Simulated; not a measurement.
**Worked example: C4H10 + C2H2FI → C3H7I + C3H5F**

Species: C4H10 (isobutane) `CC(C)C`, singlet; C2H2FI `F/C=C/I`, singlet; C3H7I (2-iodopropane) `CC(C)I`, singlet; C3H5F `C/C=C/F`, singlet. The partners trade CH3 for I; both sit on C, so the bond types are kept.

Shapes, held fixed at every level: PBE0-D4/def2-TZVP. Programs: an electronic-structure code. The zero-point and thermal change to 298 K, harmonic and unscaled (PBE0-D4/def2-TZVP), is +0.8 kJ/mol.

At CCSD(T)/def2-TZVPP; 1 Eh = 2625.50 kJ/mol:

| species | energy (Eh) |
| --- | --- |
| C4H10 | -158.158425 |
| C2H2FI | -474.113217 |
| C3H7I | -415.460775 |
| C3H5F | -216.819514 |

Q: Work out ΔH(298 K) of the reaction at this level.

A: 
1. Products less reactants: (-415.460775) + (-216.819514) − [(-158.158425) + (-474.113217)] = -0.008647 Eh = -22.7 kJ/mol.
2. With the thermal change: -22.7 + (+0.8) = -21.9 kJ/mol.

Other levels give -26.8 (HF/def2-TZVPP) to -21.8 kJ/mol (CCSD/def2-TZVPP). No measured value is set beside it here. For atoms past krypton def2 sets carry core potentials with scalar relativity. Correlated rows may include outer-core shells of I, which these sets cover unevenly.

Time and hardware: 28 timed runs behind this (inputs of 6 to 14 atoms) needed 1.4 s to 2.6 min of wall time each (median 4.7 s), on 2 to 4 threads of Arm Neoverse V2 or Intel Xeon 6975P-C (where recorded). Some hosts were shared with other jobs. The program was a development build.
